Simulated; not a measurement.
Results of a calculation; reference values are marked as such.
Hf, configuration [Xe] 4f14 6s2 5d(up 2, down 0).

Code: a radial shooting solver on a logarithmic mesh with Libxc functionals. Model: scalar-relativistic Kohn-Sham, LDA (Slater exchange, Perdew-Wang correlation), spin-polarised, spherical densities, finite nucleus; Fermi nuclear charge, rms radius 5.347 fm.

Energy parts (eV):
| part | energy |
|---|---|
| total | -409998.58 |
| kinetic | 448963.96 |
| electron-nucleus | -1011555.95 |
| Hartree | 160717.90 |
| exchange-correlation | -8124.49 |

Orbitals (lengths in bohr, moments of r in powers of bohr; r(max) is where P^2 peaks):
orbital  occ.  eigenvalue (eV)      <r^2>      <r>   r(max)
1s up       1        -65209.08  0.0004958  0.01900  0.01191
1s down     1        -65209.08  0.0004958  0.01900  0.01191
2s up       1        -11153.78   0.007651  0.08043  0.06812
2s down     1        -11153.72   0.007651  0.08043  0.06812
2p up       3        -9800.293   0.006288  0.07174  0.05568
2p down     3        -9800.250   0.006288  0.07174  0.05568
3s up       1        -2540.777    0.04987   0.2089   0.1923
3s down     1        -2540.765    0.04987   0.2089   0.1923
3p up       3        -2136.249    0.05047   0.2087   0.1899
3p down     3        -2136.235    0.05047   0.2087   0.1899
3d up       5        -1655.773    0.04190   0.1890   0.1546
3d down     5        -1655.744    0.04190   0.1890   0.1546
4s up       1        -511.0815     0.2480   0.4685   0.4375
4s down     1        -511.0462     0.2479   0.4685   0.4375
4p up       3        -378.2454     0.2822   0.4979   0.4583
4p down     3        -378.2091     0.2822   0.4979   0.4583
4d up       5        -206.3603     0.3328   0.5355   0.4709
4d down     5        -206.3108     0.3327   0.5354   0.4709
4f up       7         -16.9790     0.5999   0.6791   0.4538
4f down     7         -16.8237     0.5912   0.6754   0.4536
5s up       1         -67.2894      1.454    1.136    1.015
5s down     1         -66.7301      1.445    1.133    1.014
5p up       3         -35.9639      2.064    1.346    1.160
5p down     3         -35.1961      2.045    1.340    1.156
5d up       2          -3.2341      7.471    2.453    1.706
5d down     0          -2.2897      8.454    2.577    1.697
6s up       1          -5.5513      13.01    3.379    2.850
6s down     1          -4.8146      14.05    3.504    2.913

The highest occupied level is 5d up at -3.234 eV. The density falls to 0.001 e/bohr^3 at r = 4.96 bohr. The electron density at the nucleus is 1.277e+06 e/bohr^3 (large components only). Summed over all electrons, <r^2> = 71.95 bohr^2, which gives a Langevin (diamagnetic) susceptibility term of -57 x 10^-6 cm^3/mol. Spin moment in Bohr magnetons: 2. The spin density at the nucleus is 0.437 e/bohr^3 (1s -0.027, 2s -0.246, 3s 0.071, 4s 0.140, 5s -5.459, 6s 5.958).

Timing: the calculation behind this took 0.5 s (wall time) on one thread (processor not recorded).
